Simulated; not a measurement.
CH₅FNY (`[CH3][Y]([NH2])[F]`). Charge 0, multiplicity 1. Y: def2 effective core potential. Geometry: relaxed with PBE0-D4/def2-TZVP. It is one conformer, not always the lowest.

```xyz
9

C    -1.529    0.055   -0.887
Y     0.254   -0.709    0.475
N     1.902    0.614    0.780
F     0.202   -2.532    1.308
H    -1.729   -0.606   -1.743
H    -2.482    0.120   -0.343
H    -1.349    1.054   -1.306
H     2.741    0.459    1.327
H     1.989    1.546    0.389
```

(1) What is the dipole moment at B3LYP/def2-TZVPP? (Estimate.)

(2) And with PBE, r2SCAN, ωB97M-V? (Best estimate.)

(3) Give the Mulliken charges with B3LYP, r2SCAN, ωB97M-V in def2-TZVPP. (Best estimate.)

## Answers

(1) The program gave: 1.94 D, with components (1.21, 1.51, -0.04) D in this frame, pointing from negative to positive charge.

(2) The program gave: PBE 1.91 D, r2SCAN 1.90 D, ωB97M-V 1.88 D.

(3) The program gave:
```tsv
atom	B3LYP	r2SCAN	ωB97M-V
C1	-0.65	-0.57	-0.69
Y2	1.20	1.19	1.12
N3	-0.54	-0.59	-0.48
F4	-0.49	-0.50	-0.48
H5	0.09	0.07	0.12
H6	0.09	0.07	0.12
H7	0.08	0.06	0.11
H8	0.11	0.13	0.09
H9	0.11	0.13	0.09
```

B3LYP here is the variant with VWN-RPA as its local correlation; programs differ in this.

Wall-clock times of runs on this molecule (9 atoms): PBE0-D4/def2-TZVPP single point, 2.1 s; B97M-V/def2-TZVPP single point, 8 s; wB97M-V/def2-TZVPP single point, 11 s; PBE0-D4/def2-TZVP relaxation, 45 s; PBE0-D4/def2-TZVP vibrational analysis, 75 s. They ran on 4 threads of Arm Neoverse V1. The hosts were shared, so the times are rough. The program was a development build.
